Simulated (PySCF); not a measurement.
# A survey of 33S NMR shifts

How the numbers were obtained: NMR shieldings at PBE0/pcSseg-1/GIAO, geometry: GFN2-xTB, in PySCF 2.14 (no relativistic terms, fast rotation and ring inversion assumed for equivalent nuclei, isolated molecule, a single conformation).

Shieldings were converted by a linear fit to measured shifts: 33S: δ = 158.28 − 0.937σ (rms 33.3 ppm, 20 shifts vs sulfate, solution or neat liquid). Occasional misses reach two or three times the rms, and more in compound classes unlike the fitted ones.

Give the 33S shifts of `FC1=C[P@]1(=S)c1cccs1`, `CSCP1CCOCC1`, `CSC[P@@]1(=O)CC[C@@H]1C`, `O=S(=O)(Cl)C(F)(F)CF`, `CCCCS[SiH](Cl)Cl`, `CC(F)(F)[Si@@H](S)S[SiH3]`, `O=S(=O)(Cl)[C@@H](F)C(F)F`.

## Answers


```json
{"compound": "[F:1][C:2]1=[CH:3][P@:4]1(=[S:5])[c:6]1[cH:7][cH:8][cH:9][s:10]1", "environment": "S10: aromatic ring sulfur", "δ (ppm)": "-83"}
{"compound": "[F:1][C:2]1=[CH:3][P@:4]1(=[S:5])[c:6]1[cH:7][cH:8][cH:9][s:10]1", "environment": "S5: sulfur bonded to P", "δ (ppm)": "-493"}
{"compound": "CSCP1CCOCC1", "environment": "sulfide sulfur", "δ (ppm)": "-387"}
{"compound": "CSC[P@@]1(=O)CC[C@@H]1C", "environment": "sulfide sulfur", "δ (ppm)": "-378"}
{"compound": "O=S(=O)(Cl)C(F)(F)CF", "environment": "sulfonyl sulfur", "δ (ppm)": "-1"}
{"compound": "CCCCS[SiH](Cl)Cl", "environment": "sulfur bonded to C, Si", "δ (ppm)": "-384"}
{"compound": "[CH3:1][C:2]([F:3])([F:4])[Si@@H:5]([SH:6])[S:7][SiH3:8]", "environment": "S6: sulfur bonded to Si, H", "δ (ppm)": "-522"}
{"compound": "[CH3:1][C:2]([F:3])([F:4])[Si@@H:5]([SH:6])[S:7][SiH3:8]", "environment": "S7: sulfur bonded to 2 Si", "δ (ppm)": "-593"}
{"compound": "O=S(=O)(Cl)[C@@H](F)C(F)F", "environment": "sulfonyl sulfur", "δ (ppm)": "-9"}
```

Timing: 7 timed runs behind this (PBE0/pcSseg-1 NMR shielding; inputs of 11 to 22 atoms) needed 25 s to 1.9 min of wall time each (median 52 s), on one thread of various Arm Neoverse processors (where recorded). Some hosts were shared, so the times are rough.
